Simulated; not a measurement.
Reactions of `O[Si]O`.

Computed with an electronic-structure code on PBE0-D4/def2-TZVP structures; ΔE is electronic, products minus reactants. CBS: MP2 limit from def2 TZ/QZ plus the TZ coupled-cluster correction, frozen cores. Small cases extrapolate CCSD(T) itself. Functionals use def2-TZVPP. B3LYP here is the variant with VWN-RPA as its local correlation; programs differ in this. Open shells (•) are unrestricted, without spin–orbit coupling. Spin–orbit coupling would lower the free atoms: a little for O, Si. For Br outer-core shells are correlated without core-valence functions, so the limit isn't a true one: a few kJ/mol of doubt a bond, and 10 to 20 or more in all where bonds break to atoms. Scalar relativity is left out up to krypton. Each species was taken in one conformer, which may not be the lowest.

```json
{"reaction": "`O[Si]O` + CH₃OH → `CO[Si]O` + H₂O", "B97M-V (kJ/mol)": "0", "B3LYP-D4 (kJ/mol)": "-3", "revPBE-D4 (kJ/mol)": "-3"}
{"reaction": "`O[Si]O` + H–F → `O[Si]F` + H₂O", "B97M-V (kJ/mol)": "-42", "B3LYP-D4 (kJ/mol)": "-40", "revPBE-D4 (kJ/mol)": "-35"}
{"reaction": "`O[Si]O` + tert-butanol → `CC(C)(C)O[Si]O` + H₂O", "B97M-V (kJ/mol)": "6", "B3LYP-D4 (kJ/mol)": "1", "revPBE-D4 (kJ/mol)": "-1"}
{"reaction": "`O[Si]O` + silanol → `O[Si]O[SiH3]` + H₂O", "B97M-V (kJ/mol)": "-10", "B3LYP-D4 (kJ/mol)": "-15", "revPBE-D4 (kJ/mol)": "-12"}
{"reaction": "`O[Si]O` + HCl → `O[Si]Cl` + H₂O", "B97M-V (kJ/mol)": "5", "B3LYP-D4 (kJ/mol)": "3", "revPBE-D4 (kJ/mol)": "-5"}
{"reaction": "`O[Si]O` + H₂ → `O[SiH]` + H₂O", "B97M-V (kJ/mol)": "147", "B3LYP-D4 (kJ/mol)": "149", "revPBE-D4 (kJ/mol)": "145"}
{"reaction": "`O[Si]O` → 2 H• + 2 O• + Si•", "B97M-V (kJ/mol)": "1927", "B3LYP-D4 (kJ/mol)": "1918", "revPBE-D4 (kJ/mol)": "1898"}
{"reaction": "`O[Si]O` + HBr → `O[Si]Br` + H₂O", "B97M-V (kJ/mol)": "10", "B3LYP-D4 (kJ/mol)": "4", "revPBE-D4 (kJ/mol)": "-5"}
{"reaction": "`O[Si]O` + `SBCl` → `O[Si]Cl` + `OBS`", "B97M-V (kJ/mol)": "-33", "B3LYP-D4 (kJ/mol)": "-36", "revPBE-D4 (kJ/mol)": "-36"}
{"reaction": "`O[Si]O` + NH₃ → `N[Si]O` + H₂O", "B97M-V (kJ/mol)": "52", "B3LYP-D4 (kJ/mol)": "48", "revPBE-D4 (kJ/mol)": "43"}
```

Q: Give the CCSD(T)/CBS values in the same order. (Estimate.)

A: The calculation gave: -4, -38, 1, -15, 3, 147, 1943, 4, -30, 46 kJ/mol.

Largest T1 diagnostic: 0.016, for `O[SiH]`.

Extrapolated directly: `O[Si]O` + H–F → `O[Si]F` + H₂O; `O[Si]O` + HCl → `O[Si]Cl` + H₂O; `O[Si]O` + H₂ → `O[SiH]` + H₂O; `O[Si]O` → 2 H• + 2 O• + Si•; `O[Si]O` + NH₃ → `N[Si]O` + H₂O.

Wall-clock times of runs on species here (2 to 17 atoms): revPBE-D4/def2-TZVPP single point (20 runs), 0.1 to 9.5 s each on 2 to 4 threads, plus one NVIDIA H100 GPU for one of the runs; PBE-D4/def2-TZVPP single point (20 runs), 0.1 to 15 s each on 2 to 4 threads, plus one NVIDIA H100 GPU for one of the runs; CCSD(T)/def2-TZVPP single point (20 runs), 0.1 s to 17 min each on 2 to 4 threads, plus one NVIDIA H100 GPU for 2 of the runs; PBE0-D4/def2-TZVP vibrational analysis (18 runs), 0.15 s to 2.8 min each on 2 to 4 threads. They ran on various AMD EPYC and Arm Neoverse processors (where recorded). Some hosts and some GPUs were shared, and the program was a development build.
